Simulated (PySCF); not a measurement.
**Ac⁷⁹⁺: ionisation energy**

Ac⁷⁹⁺ [Ne] (1S) → Ac⁸⁰⁺ [He] 2s2 2p5 (2P), as a difference of total energies. All numbers are calculated (PySCF 2.14, the spin-free X2C one-electron Hamiltonian (Gaussian nucleus), in an even-tempered Gaussian basis (18 s from 65 bohr⁻², ratio 2.2; 13 p from 84 bohr⁻², ratio 2.2; 5 d from 320 bohr⁻², ratio 2.4; 5 f from 490 bohr⁻², ratio 2.4; 4 g from 730 bohr⁻², ratio 2.4)). Correlated levels: nothing frozen; virtual orbitals above 40 to 60 times the deepest correlated orbital energy dropped. The calculations carry no spin-orbit coupling.

```csv
method,ionisation energy (eV)
UHF,24477.6
LDA,24468.3
PBE,24471.1
PBE0,24473.2
r2SCAN,24479.1
B3LYP,24474.2
BHandHLYP,24476.1
MP2 (all electrons),24479.6
SCS-MP2 (all electrons),24479.4
```

A first-order spin-orbit estimate (lowest level to lowest level, LS coupling) adds -985.9 eV.

For this ion Breit and QED terms and the two-electron picture change, all absent here, outweigh the differences among the correlated methods.

For comparison: 23480 ± 140 eV (theoretical estimate listed by NIST; NIST Atomic Spectra Database, ionization energies).
